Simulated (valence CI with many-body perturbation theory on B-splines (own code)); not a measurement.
**E1 transitions of Rf LXXIV**

Method: valence CI with perturbative core correlation (CI+MBPT): three valence electrons over a frozen Dirac-Fock core [Ar] 3d10, radial functions for each j: 11 s, 11 p, 9 d, 7 f, 5 g, 2 h, 1 i, with the one-electron correlation potential Σ1 (screened to all orders), the two-electron term Σ2, the three-electron term Σ3, Breit, model QED; selected single and double excitations, second order for the rest (own B-spline code, finite nucleus).

The last digits are not significant, and no measured levels were compared; by estimate large intervals hold to a few tenths of a per cent, small ones and those within an open d or f shell to about a per cent.

Lines 1 to 50 of 280 in falling wavelength, among levels below 149.97 Ry, chosen from the strongest by gf and those to the six lowest levels. Wavelengths and rates use the calculated energies. Electric multipoles are in the length gauge, E1 and E2 with the static RPA response of the core. Weak lines are less certain than strong ones. Lines between different terms over intervals too small for the method are left out, as are lines whose strength nearly cancels. The highest levels of a list are the least certain.

Levels are named by their leading jj configuration (3d3/2^4 stands for four electrons in 3d with j = 3/2), which in mixed levels can hold well under half, so a name can repeat and another be missing. Letters in brackets count levels of one name in rising energy.

```tsv
λ vac (Å)	Upper	Lower	A (s⁻¹)	S (a.u.)
78.15	(4p1/2 4p3/2 4d3/2) J=7/2	(4s 4p3/2 4d3/2) J=5/2 [b]	2.05e+10	3.86e-02
76.38	(4s 4p1/2 4d3/2) J=5/2	(4s^2 4d3/2) J=3/2	3.60e+10	4.75e-02
76.35	(4s 4p1/2 4p3/2) J=3/2 [a]	(4s^2 4p3/2) J=3/2	7.29e+09	6.41e-03
73.74	(4p1/2 4p3/2 4d5/2) J=9/2	(4s 4p3/2 4d5/2) J=7/2 [b]	1.89e+10	3.74e-02
72.05	(4p1/2 4p3/2 4d5/2) J=7/2 [b]	(4s 4p3/2 4d5/2) J=5/2 [b]	3.63e+10	5.36e-02
71.64	(4p1/2^2 4d3/2) J=3/2	(4s 4p1/2 4d3/2) J=3/2 [b]	3.39e+10	2.46e-02
71.60	(4p1/2 4p3/2^2) J=5/2	(4s 4p3/2^2) J=3/2	3.17e+10	3.45e-02
71.07	(4s 4p1/2 4f5/2) J=7/2	(4s^2 4f5/2) J=5/2	5.49e+10	7.79e-02
70.56	(4s 4p1/2 4d5/2) J=7/2	(4s^2 4d5/2) J=5/2	5.04e+10	6.98e-02
70.07	(4s 4p1/2 4p3/2) J=5/2	(4s^2 4p3/2) J=3/2	4.44e+10	4.52e-02
69.90	(4s 4p1/2 4f7/2) J=9/2	(4s^2 4f7/2) J=7/2	6.75e+10	1.14e-01
69.84	(4p1/2^2 4d3/2) J=3/2	(4s 4p1/2 4d3/2) J=1/2	3.17e+10	2.13e-02
68.81	(4p1/2 4p3/2 4d3/2) J=5/2 [a]	(4s 4p3/2 4d3/2) J=5/2 [a]	3.28e+10	3.17e-02
68.61	(4p1/2 4p3/2 4d3/2) J=5/2 [b]	(4s 4p3/2 4d3/2) J=5/2 [b]	2.26e+10	2.16e-02
68.56	(4p1/2 4p3/2 4d5/2) J=9/2	(4s 4p3/2 4d5/2) J=7/2 [a]	2.23e+10	3.55e-02
68.39	(4s 4p1/2 4f7/2) J=7/2 [b]	(4s^2 4f7/2) J=7/2	5.21e+10	6.58e-02
68.34	(4p1/2 4p3/2 4d3/2) J=5/2 [a]	(4s 4p3/2 4d3/2) J=3/2 [a]	2.20e+10	2.08e-02
68.03	(4s 4p1/2 4f5/2) J=5/2 [b]	(4s^2 4f5/2) J=5/2	5.09e+10	4.75e-02
67.68	(4p1/2 4p3/2 4d5/2) J=3/2 [b]	(4s 4p3/2 4d5/2) J=3/2 [b]	4.01e+10	2.46e-02
67.61	(4s 4p1/2 4f5/2) J=3/2	(4s^2 4f5/2) J=5/2	6.14e+10	3.74e-02
67.59	(4s 4p1/2 4d3/2) J=1/2	(4s^2 4d3/2) J=3/2	6.42e+10	1.96e-02
67.56	(4p1/2 4p3/2 4d5/2) J=1/2	(4s 4p3/2 4d5/2) J=3/2 [b]	6.52e+10	1.99e-02
67.44	(4s 4p1/2 4f7/2) J=5/2	(4s^2 4f7/2) J=7/2	6.35e+10	5.77e-02
67.00	(4p1/2 4p3/2 4d3/2) J=7/2	(4s 4p3/2 4d3/2) J=7/2	4.19e+10	4.98e-02
66.98	(4s 4p1/2 4d5/2) J=5/2 [b]	(4s^2 4d5/2) J=5/2	5.05e+10	4.49e-02
66.97	(4p1/2^2 4p3/2) J=3/2	(4s 4p1/2 4p3/2) J=3/2 [b]	4.76e+10	2.82e-02
66.90	(4p1/2 4p3/2 4d3/2) J=3/2 [a]	(4s 4p3/2 4d3/2) J=3/2 [a]	3.79e+10	2.24e-02
66.63	(4p1/2 4p3/2 4d5/2) J=5/2 [a]	(4s 4p3/2 4d5/2) J=3/2 [a]	4.62e+10	4.05e-02
66.58	(4s 4p1/2^2) J=1/2	(4s^2 4p1/2) J=1/2	1.04e+11	3.02e-02
66.19	(4p1/2^2 4d5/2) J=5/2	(4s 4p1/2 4d5/2) J=3/2	5.14e+10	4.41e-02
66.12	(4s 4p1/2 4d5/2) J=3/2	(4s^2 4d5/2) J=5/2	6.60e+10	3.77e-02
65.99	(4s 4p1/2 4d3/2) J=3/2 [b]	(4s^2 4d3/2) J=3/2	4.49e+10	2.55e-02
65.45	(4p1/2 4p3/2 4d5/2) J=3/2 [b]	(4s 4p3/2 4d5/2) J=1/2	4.91e+10	2.72e-02
65.41	(4p1/2^2 4f5/2) J=5/2	(4s 4p1/2 4f5/2) J=3/2	6.26e+10	5.19e-02
65.36	(4p1/2^2 4d5/2) J=5/2	(4s 4p1/2 4d5/2) J=5/2 [b]	6.40e+10	5.29e-02
65.29	(4p1/2 4p3/2 4d5/2) J=5/2 [b]	(4s 4p3/2 4d5/2) J=7/2 [b]	3.54e+10	2.92e-02
65.08	(4p1/2 4p3/2 4d5/2) J=7/2 [b]	(4s 4p3/2 4d5/2) J=7/2 [b]	1.69e+10	1.84e-02
65.02	(4p1/2^2 4f5/2) J=5/2	(4s 4p1/2 4f5/2) J=5/2 [b]	7.65e+10	6.23e-02
64.95	(4p1/2 4p3/2^2) J=1/2	(4s 4p3/2^2) J=1/2	1.02e+11	2.75e-02
64.83	(4p1/2 4p3/2 4d3/2) J=7/2	(4s 4p3/2 4d3/2) J=5/2 [a]	1.63e+10	1.76e-02
64.72	(4p1/2^2 4f7/2) J=7/2	(4s 4p1/2 4f7/2) J=5/2	9.00e+10	9.64e-02
63.87	(4p1/2^2 4f7/2) J=7/2	(4s 4p1/2 4f7/2) J=7/2 [b]	8.90e+10	9.16e-02
63.84	(4p1/2 4p3/2 4d5/2) J=3/2 [a]	(4s 4p3/2 4d5/2) J=5/2 [a]	9.25e+10	4.75e-02
63.54	(4s 4p1/2 4p3/2) J=3/2 [b]	(4s^2 4p3/2) J=3/2	6.84e+10	3.46e-02
63.14	(4p1/2 4p3/2 4d5/2) J=5/2 [a]	(4s 4p3/2 4d5/2) J=5/2 [a]	5.45e+10	4.06e-02
62.61	(4s 4p1/2 4p3/2) J=1/2	(4s^2 4p3/2) J=3/2	7.58e+10	1.84e-02
62.60	(4p1/2^2 4f7/2) J=7/2	(4s 4p1/2 4f7/2) J=9/2	1.29e+11	1.25e-01
62.46	(4p1/2^2 4f5/2) J=5/2	(4s 4p1/2 4f5/2) J=7/2	1.35e+11	9.73e-02
62.42	(4p1/2^2 4d3/2) J=3/2	(4s 4p1/2 4d3/2) J=5/2	1.46e+11	7.01e-02
62.28	(4p1/2^2 4d5/2) J=5/2	(4s 4p1/2 4d5/2) J=7/2	1.32e+11	9.43e-02
```

Time and hardware: the calculation behind this took 3.2 min on one thread of Intel Xeon Platinum 8488C (Sapphire Rapids). The host was shared, so the time is rough.
